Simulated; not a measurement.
Two structures of C3H11Si2+

We compare a, a singlet given by its coordinates, with b, a singlet given by its coordinates. Both are isolated ions in the gas phase, relaxed with PBE0-D3(BJ)/def2-SVP.

a (Å):

```csv
atom,x (Å),y (Å),z (Å)
C,-0.3795,-0.9154,-2.1934
C,0.1737,-3.5460,-0.5020
C,-2.5847,-1.9441,-0.1522
Si,-0.8617,-2.0503,-0.7976
Si,0.4009,0.1358,-0.8548
H,0.3391,-1.3326,-2.9132
H,-1.2159,-0.4294,-2.7159
H,1.2306,-3.3719,-0.7515
H,-0.1986,-4.3549,-1.1543
H,0.0966,-3.8887,0.5406
H,-3.2233,-2.5981,-0.7710
H,-2.9869,-0.9224,-0.2164
H,-2.6467,-2.2959,0.8883
H,1.8724,0.0866,-0.7081
H,-0.0604,-0.9120,0.3080
H,-0.3165,1.3583,-0.4305
```

Close contacts (Å): C1–Si4 1.86, C1–Si5 1.87, C2–Si4 1.84, C3–Si4 1.84, Si4–Si5 2.53, C1–H6 1.10, C1–H7 1.10, C2–H8 1.10, C2–H9 1.10, C2–H10 1.10, C3–H11 1.10, C3–H12 1.10, C3–H13 1.10, Si4–H15 1.78, Si5–H14 1.48, Si5–H15 1.63, Si5–H16 1.48.

b (Å):

```yaml
atoms:
  - { symbol: C, position_ang: [1.0657, -0.6657, 0.6035] }
  - { symbol: C, position_ang: [-0.1360, -0.3299, -2.3692] }
  - { symbol: C, position_ang: [-0.1260, 1.5158, 2.6553] }
  - { symbol: Si, position_ang: [-0.3909, -0.5016, -0.5525] }
  - { symbol: Si, position_ang: [0.6878, 1.1061, 1.0538] }
  - { symbol: H, position_ang: [2.0358, -0.8163, 0.1087] }
  - { symbol: H, position_ang: [0.9268, -1.3916, 1.4174] }
  - { symbol: H, position_ang: [-1.6710, -1.0306, -0.0273] }
  - { symbol: H, position_ang: [0.7621, 0.2643, -2.5938] }
  - { symbol: H, position_ang: [-1.0106, 0.1313, -2.8515] }
  - { symbol: H, position_ang: [0.0022, -1.3371, -2.7974] }
  - { symbol: H, position_ang: [1.5112, 2.1206, 0.3561] }
  - { symbol: H, position_ang: [-0.6034, 1.0985, -0.0415] }
  - { symbol: H, position_ang: [0.6488, 1.5524, 3.4398] }
  - { symbol: H, position_ang: [-0.6172, 2.4992, 2.6116] }
  - { symbol: H, position_ang: [-0.8636, 0.7501, 2.9376] }
```

Close contacts (Å): C1–Si4 1.87, C1–Si5 1.87, C2–Si4 1.84, C3–Si5 1.84, Si4–Si5 2.52, C1–H6 1.10, C1–H7 1.10, C2–H9 1.10, C2–H10 1.10, C2–H11 1.10, C3–H14 1.10, C3–H15 1.10, C3–H16 1.10, Si4–H8 1.48, Si4–H13 1.69, Si5–H12 1.48, Si5–H13 1.69.

Energies in hartree; the thermal terms are from PBE0-D3(BJ)/def2-SVP harmonic frequencies (ideal gas, rigid rotor, one conformer each, 298.15 K, 1 atm) and include the zero-point energy:

|  | a | b |
| --- | --- | --- |
| E, CCSD(T)/def2-SVP | −698.098097 | −698.098323 |
| E, MP2/def2-SVP | −698.001417 | −698.001527 |
| E, MP2/def2-TZVPP | −698.484839 | −698.484891 |
| zero-point energy | 0.126747 | 0.127084 |
| H(298 K) − E | 0.136484 | 0.136751 |
| G(298 K) − E | 0.094086 | 0.094932 |

Task: Correct the CCSD(T) difference for the basis set by the MP2 change, then work out ΔE, ΔE₀, ΔH and ΔG for a → b in kcal/mol (1 Eh = 627.51 kcal/mol) and the equilibrium ratio [b]/[a].

Result: 1. Differences b − a: CCSD(T) −0.000226, MP2 in the small set −0.000110, MP2 in the large set −0.000052 Eh.
2. ΔE = −0.000226 + (−0.000052 − (−0.000110)) = −0.000168 Eh = −0.11 kcal/mol.
3. ΔE₀ = ΔE + ΔZPE = −0.000168 + (+0.000337) Eh = +0.11 kcal/mol.
4. ΔH = ΔE + (+0.000267) Eh = +0.06 kcal/mol.
5. ΔG = ΔE + (+0.000846) Eh = +0.43 kcal/mol, so ΔS = (ΔH − ΔG)/T = −5.1 J/(mol K).
6. kT = 0.9442 mEh, so K = [b]/[a] = exp(−ΔG/kT) = exp(−0.72) ≈ 0.49.

The two are too close for this level to say which is favoured. An error of 1 kcal/mol in ΔG would change K by a factor of 5.4. Mirror images and further conformers aren't counted.

Other levels gave ΔE = −0.1 (PBE0-D3(BJ)/def2-SVP); −0.4 (HF/def2-SVP); −0.1 (MP2/def2-SVP); −0.1 (CCSD(T)/def2-SVP) kcal/mol. The correlated steps freeze 13 core orbitals. Programs: an electronic-structure code.

Run times: 10 timed runs behind this (inputs of 16 atoms) needed 9.6 s to 4 min of wall time each (median 17 s), on 2 threads of Arm Neoverse V2. Launch command: `dft run input.yaml --threads 2 --pin off --max-ram 4350MiB --events-out events.jsonl --progress --plain --runs-dir runs`. The hosts were shared, and the program was a development build.
